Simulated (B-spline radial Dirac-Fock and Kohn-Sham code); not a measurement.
These are calculated numbers from a radial atomic solver; the model is Dirac-Fock ΔSCF + Breit + QED. Free neutral atoms.

Question: Order these X-ray lines by photon energy, lowest first.
A. Pt Lℓ
B. Fr Lα1
C. Os Lγ5
D. Yb Lγ1
E. Md Lℓ
F. Er Lγ4

Answer: A (8259.5 eV), F (9728.6 eV), D (9778.8 eV), C (11722.8 eV), B (12028.6 eV), E (13909.0 eV).
